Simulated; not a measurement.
Consider the formal exchange of groups at the Si–I bond: `CC[SiH](F)I` + CH₄ → `CC[SiH](C)F` + HI.

Computed with an electronic-structure code on PBE0-D4/def2-TZVP structures; ΔE is electronic, products minus reactants. CCSD(T)/CBS is the MP2 limit (def2-TZVPP, def2-QZVPP) plus CCSD(T) − MP2 in def2-TZVPP, frozen cores. This one scheme is used for every species. def2 core potentials past Kr. For I outer-core shells are correlated without core-valence functions, which leaves a few kJ/mol of doubt a bond. One conformer a species, not always the lowest.

```csv
species,CCSD(T)/CBS(def2) energy (Eh)
`CC[SiH](F)I`,-766.15079
CH₄,-40.46206
`CC[SiH](C)F`,-508.54021
HI,-298.03592
```

Task: Work out ΔE.

Result: ΔE = (-508.54021) + (-298.03592) − (-766.15079) − (-40.46206) = 0.03672 Eh = +1.00 eV.

Largest T1 diagnostic among the species: 0.010.

The D4 term adds +0.04 eV with B3LYP and +0.02 eV with PBE0; it sums over pairs of atoms, weighted by their polarisabilities, and B3LYP, whose exchange is more repulsive, gets the larger term.

B3LYP here is the variant with VWN-RPA as its local correlation; programs differ in this.

Wall times of runs on species here: MP2/def2-QZVPP single point (2 runs), 2.8 to 10 s each. They ran on 2 to 4 threads of AMD EPYC 7R13 or AMD EPYC 9R45, plus one NVIDIA H100 GPU for one of the runs. Shared hosts and GPUs; development build.
